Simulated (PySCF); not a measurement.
A species of formula C7H9FO has this rotational fingerprint, computed with PBE0/def2-SVPD in PySCF (dipole) on a GFN2-xTB geometry, gas phase:

| Item | Value |
| --- | --- |
| Rotational constants | A = 2666, B = 1596, C = 1304 MHz |
| Dipole components | \|μa\| = 0.55 D, \|μb\| = 3.08 D, \|μc\| = 0.08 D |
| Inertial defect | -118.64 u·Å² |
| κ | -0.57 |

Question: Which structure is it? (One computed conformer of each.)
A. `O=C1C[C@@H]2C[C@@H](F)[C@H]1C2`
B. `[CH:1]#[C:2][C@H:3]([F:4])[C:5](=[CH2:6])[CH2:7][O:8][CH3:9]` with C2–C3–C5–C6 114°, C3–C5–C7–O8 -50°, C5–C7–O8–C9 179°
C. `[CH3:1][C:2]#[C:3][C@:4]1([F:5])[CH2:6][CH2:7][O:8][CH2:9]1` with C3–C4–C6–C7 -138°, C4–C6–C7–O8 34°, C6–C7–O8–C9 -41°, C7–O8–C9–C4 31°
D. `[CH2:1]=[C:2]1[C:3](=[CH2:4])[C@@H:5]([O:6][CH3:7])[C@@H:8]1[F:9]` with C3–C5–O6–C7 180°, C1–C2–C3–C4 16°, C2–C3–C5–O6 -129°, C3–C5–C8–F9 128°, C1–C2–C8–C5 168°
E. `[CH2:1]=[C:2]1[CH2:3][C@:4]([F:5])([O:6][CH3:7])[C:8]1=[CH2:9]` with C3–C4–O6–C7 68°
F. `[CH:1]#[C:2][C@@H:3]1[CH2:4][CH2:5][C@@:6]1([F:7])[O:8][CH3:9]` with C5–C6–O8–C9 174°, C2–C3–C4–C5 -129°, C3–C4–C5–C6 10°, C4–C5–C6–F7 104°, C2–C3–C6–C5 130°

Answer: A. It is O=C1C[C@@H]2C[C@@H](F)[C@H]1C2, an asymmetric top, point group C1. The candidates at the same level (rigid rotor, commonest isotopes):

```tsv
SMILES	A (MHz)	B (MHz)	C (MHz)	μa (D)	μb (D)	μc (D)	Δ (u·Å²)	point group	rotor
CC#C[C@]1(F)CCOC1	3115	940.5	879.2	1.37	0.77	1.08	-124.82	C1	near-prolate asymmetric top
O=C1C[C@@H]2C[C@@H](F)[C@H]1C2	2666	1596	1304	0.55	3.08	0.08	-118.64	C1	asymmetric top
C=C1C(=C)[C@@H](OC)[C@@H]1F	2224	1428	924.1	0.08	0.63	0.15	-34.36	C1	asymmetric top
C#C[C@H](F)C(=C)COC	2117	1130	887.2	2.34	0.83	1.59	-116.16	C1	asymmetric top
C=C1C[C@](F)(OC)C1=C	2752	1259	1091	0.23	1.25	0.78	-121.72	C1	asymmetric top
C#C[C@@H]1CC[C@@]1(F)OC	2115	1569	1163	0.14	0.26	1.38	-126.48	C1	asymmetric top
```

`C#C[C@H](F)C(=C)COC` has C 32 % too low; `CC#C[C@]1(F)CCOC1` has B 41 % too low; `C=C1C(=C)[C@@H](OC)[C@@H]1F` has C 29 % too low; `C#C[C@@H]1CC[C@@]1(F)OC` has A 21 % too low; `C=C1C[C@](F)(OC)C1=C` has B 21 % too low. No structure here is proved a minimum.

Time and hardware: 6 timed runs behind this (TDDFT PBE0/def2-SVPD; inputs of 18 atoms) needed 50 s to 2.3 min of wall time each (median 62 s), on one thread of Arm Neoverse V1 or Arm Neoverse V2 (where recorded). Some hosts were shared with other jobs, which can slow a run.
